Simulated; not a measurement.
The numbers below are computed, except where a source is named.
Question: These are the eigenvalues of the occupied orbitals of an atom or ion with whole-number occupations (eV). Level of theory: non-relativistic Kohn-Sham, LDA (Slater exchange, Perdew-Wang correlation), spin-unpolarised, spherical densities, point nucleus (a radial shooting solver on a logarithmic mesh with Libxc functionals).

1s: -126957.5
2s: -22538.93
2p: -21895.47
3s: -5898.405
3p: -5574.398
3d: -4966.905
4s: -1581.647
4p: -1425.880
4d: -1133.198
4f: -722.4374
5s: -359.1370
5p: -294.4026
5d: -178.5871
6s: -61.1317
6p: -43.1079
5f: -39.1609
7s: -15.5596

Which element is it, and in what charge state? The configuration may be excited.

Answer: Z = 103, lawrencium, charge +2: Lr2+ in [Rn] 5f14 7s1. The list shows which subshells hold electrons but not how many an open one holds; the 1s level, -4665.6 hartree, gives Z - s = 96.6 by -(Z - s)^2/2, which with screening narrows Z to a few neighbours, and the depths of the outer levels then fix element, charge and occupations together.

Time and hardware: the run behind this took 0.15 s of wall time on one thread (processor not recorded).
